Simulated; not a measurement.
Species: neutral neodymium. Configuration: [Xe] 4f4 6s2. All-electron calculation, Dirac Kohn-Sham, exchange-only LDA, spin-unpolarised, spherical densities, finite nucleus; open shells fill j = l - 1/2 first; Fermi nuclear charge, rms radius 4.9123 fm. Program: a radial shooting solver on a logarithmic mesh with Libxc functionals.

Radial electron density D(r) = 4 pi r^2 rho(r):

```
   r/bohr * D(r) (the largest magnitude, 104, reaches the edge; | marks zero)
0.0009719 | *
 0.001141 | *
 0.001328 |  *
 0.001558 |   *
 0.001814 |   *
 0.002112 |     *
 0.002478 |      *
 0.002885 |        *
 0.003386 |          *
 0.003941 |             *
 0.004625 |                *
 0.005385 |                    *
 0.006268 |                       *
 0.007356 |                            *
 0.008564 |                                *
  0.01005 |                                    *
   0.0117 |                                       *
  0.01362 |                                         *
  0.01598 |                                          *
  0.01861 |                                         *
  0.02184 |                                        *
  0.02542 |                                      *
  0.02959 |                                     *
  0.03473 |                                     *
  0.04043 |                                       *
  0.04744 |                                            *
  0.05523 |                                                 *
  0.06481 |                                                     *
  0.07546 |                                                      *
  0.08784 |                                                   *
   0.1031 |                                              *
     0.12 |                                         *
   0.1408 |                                        *
   0.1639 |                                           *
   0.1909 |                                              *
    0.224 |                                              *
   0.2607 |                                       *
    0.306 |                            *
   0.3562 |                    *
    0.418 |                 *
   0.4866 |                   *
   0.5665 |                     *
   0.6648 |                   *
    0.774 |              *
   0.9083 |         *
    1.057 |      *
    1.231 |     *
    1.445 |    *
    1.682 |   *
    1.973 | *
    2.297 |*
    2.675 |*
    3.139 |*
    3.654 *
    4.288 *
    4.992 *
    5.858 *
    6.819 *
    7.939 *
    9.316 *
    10.85 *
    12.73 *
    14.82 *
```

D(r) has 4 maxima, at r = 0.0165, 0.0731, 0.205, 0.567 bohr, and minima at 0.0321, 0.135, 0.411 bohr, inside which lie 2.02, 11.23, 29.12 electrons.

Cost: the calculation behind this took 0.21 s of wall time on one thread (processor not recorded).
